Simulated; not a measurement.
Reactions of CH4OSi, SMILES `C[Si]O`.

Gas-phase electronic energies from the program, PBE0-D4/def2-TZVP geometries. CCSD(T)/CBS adds triple-zeta CCSD(T) − MP2 to the extrapolated MP2 energy (def2 sets, frozen cores). Small cases extrapolate CCSD(T) itself. Functionals use def2-TZVPP. B3LYP here is the variant with VWN-RPA as its local correlation; programs differ in this. def2 core potentials past Kr. For Br, Mg, Mo outer-core shells are correlated without core-valence functions, which leaves a few kJ/mol of doubt a bond. Scalar relativity is left out up to krypton. Each species was taken in one conformer, which may not be the lowest.

```csv
reaction,B3LYP-D4 (eV),CCSD(T)/CBS(def2) (eV)
`C[Si]O` + `C[O][Al]([CH3])[OH]` → `C[Si]C` + `C[O][Al]([OH])[OH]`,0.16,0.11
`C[Si]O` + CH₃SH → `CS[Si]O` + CH₄,-1.32,-1.29
`C[Si]O` + dimethylamine → `C[Si]N(C)C` + H₂O,0.14,0.08
`C[Si]O` + HBr → `O[Si]Br` + CH₄,-1.73,-1.66
`C[Si]O` + `[SH][Mg][SH]` → `C[S][Mg][SH]` + `O[SiH]`,0.82,0.83
`C[Si]O` + `[F][Mo](=[S])(=[S])[Cl]` → `C[Si]Cl` + `[OH][Mo]([F])(=[S])=[S]`,0.29,0.36
```

Largest T1 diagnostic: 0.025, for `[OH][Mo]([F])(=[S])=[S]`.

Extrapolated directly: `C[Si]O` + CH₃SH → `CS[Si]O` + CH₄.

Wall times of runs on species here (2 to 14 atoms): PBE0-D4/def2-TZVPP single point (18 runs), 0.2 to 9.6 s each; PBE0-D4/def2-TZVP vibrational analysis (16 runs), 0.8 s to 3.1 min each. They ran on 2 to 4 threads of various AMD EPYC, Arm Neoverse and Intel Xeon processors (where recorded). Some hosts were shared, so the times are rough. The program was a development build.
